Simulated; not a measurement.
Kinetic energies: the exact non-interacting value of the Kohn-Sham orbitals and orbital-free approximations, as 100 (|E| - |E exact|)/|E exact|, negative where the magnitude is too small. Species: Rg [Rn] 5f14 6d10 7s1; K+ [Ar]; Ca+ [Ar] 4s1. Method: non-relativistic Kohn-Sham, LDA (Slater exchange, Perdew-Wang correlation), spin-polarised, spherical densities, point nucleus; computed with a radial shooting solver on a logarithmic mesh with Libxc functionals. Every spin shell is full or empty, so the densities are truly spherical. Functionals are evaluated on that one density, not self-consistently.

functional            Rg       K+      Ca+
exact (hartree)  40060.0  597.020  674.445
Thomas-Fermi       -4.14    -7.00    -6.95
von Weizsacker    -68.33   -42.59   -43.43
TF + vW           +27.53   +50.41   +49.62
TF + vW/9          -0.62    -0.62    -0.67
TF + vW/5          +2.19    +4.48    +4.36
APBEK              +0.05    +0.23    +0.18
Perdew 92          -0.62    -0.61    -0.66
Thakkar            -0.86    -0.17    -0.23
Pearson            -0.74    -1.42    -1.42
PG1               +10.93   +22.86   +22.35
DePristo-Kress     -0.20    +0.04    0.00
Ernzerhof          -0.45    -0.07    -0.14

Timing: 3 timed runs behind this took 0.19 to 0.53 s of wall time each, on one thread (processor not recorded).
